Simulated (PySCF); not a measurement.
## Correlation energy of Ra (radium, neutral)

[Rn] 6d1 7s1, high-spin 3D determinant (an excited configuration). Computed with PySCF 2.14 in aug-cc-pVDZ-X2C (9s8p6d1f, 70 functions), with scalar relativity by spin-free X2C-1e. Frozen: [Rn]; 2 electrons correlated.

With two correlated electrons CCSD is exact within the correlated space (frozen core and kept virtual orbitals).

| level | correlation energy (mhartree) |
| --- | --- |
| CCSD | -0.89 |

Diagnostics: T1 = 0.0058, D1 = 0.0103, largest double amplitude 0.044.

Question: Is a single reference adequate?

Answer: Yes, within this model without spin-orbit coupling: T1 lies below 0.03 and no double amplitude reaches 0.07.
